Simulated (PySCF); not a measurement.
`C(#CC(C)=O)C=C(C)C`, C$_{8}$H$_{10}$O

Geometry:
| atom | x (Å) | y (Å) | z (Å) |
| --- | --- | --- | --- |
| C1 | 1.708 | 3.671 | -0.464 |
| C2 | 0.687 | 2.756 | -1.101 |
| O3 | 0.008 | 3.068 | -2.054 |
| C4 | 0.589 | 1.482 | -0.464 |
| C5 | 0.461 | 0.383 | 0.030 |
| C6 | 0.345 | -0.876 | 0.633 |
| C7 | -0.596 | -1.772 | 0.299 |
| C8 | -1.622 | -1.506 | -0.753 |
| C9 | -0.685 | -3.099 | 0.979 |
| H10 | 2.661 | 3.156 | -0.362 |
| H11 | 1.829 | 4.568 | -1.066 |
| H12 | 1.365 | 3.946 | 0.532 |
| H13 | 1.069 | -1.097 | 1.408 |
| H14 | -1.427 | -0.567 | -1.264 |
| H15 | -2.613 | -1.460 | -0.301 |
| H16 | -1.632 | -2.315 | -1.482 |
| H17 | -0.596 | -3.902 | 0.247 |
| H18 | 0.094 | -3.220 | 1.727 |
| H19 | -1.655 | -3.207 | 1.463 |

Level of theory: GIAO mPW1PW91/pcSseg-1 magnetisability, rotational g tensor and spin-rotation constants, non-relativistic, gas phase (PySCF). Geometry: GFN2-xTB.

Give the nuclear spin-rotation constants along the inertial axes (H = +C I·J) beside the isotropic shieldings.

Rotational constants 4.6340, 0.6246, 0.5565 GHz. A star marks the isotopologue with that one atom substituted, in its own axes.
```
atom  isotope  Caa (kHz)  Cbb (kHz)  Ccc (kHz)  mean (kHz)  σ (ppm)
 H10       1H     -0.511     -0.016     -0.025      -0.184     29.3
 H11       1H      0.138     -0.062     -0.065       0.004     29.7
 H12       1H     -0.528     -0.048      0.005      -0.191     29.3
 H13       1H     -0.439      0.050     -0.062      -0.150     26.1
 H14       1H      0.131     -0.052     -0.061       0.006     28.5
 H15       1H     -0.464     -0.053     -0.005      -0.174     30.0
 H16       1H     -0.366     -0.043     -0.026      -0.145     30.1
 H17       1H     -0.322     -0.058     -0.017      -0.132     29.8
 H18       1H     -0.477      0.020     -0.066      -0.174     29.8
 H19       1H     -0.337     -0.064     -0.009      -0.137     29.8
  C1     13C*      0.665      0.109      0.106       0.293    150.2
  C2     13C*      2.578      0.263      0.122       0.988     -1.2
  O3     17O*     -3.404     -0.667     -0.022      -1.364   -356.2
  C4     13C*      0.546      0.199      0.207       0.317     86.2
  C5     13C*      0.564      0.207      0.185       0.318     91.0
  C6     13C*      1.550      0.219      0.091       0.620     76.0
  C7     13C*      2.372      0.310      0.072       0.918     12.7
  C8     13C*      0.791      0.085      0.083       0.320    161.5
  C9     13C*      0.646      0.103      0.093       0.281    157.6
```
For the geometry as given, no vibrational averaging.

The PySCF run behind this (19 atoms in its input) took 57 s on one thread of AMD EPYC 7R43, with a peak memory of 0.87 GiB. The host was shared, so the time is rough.
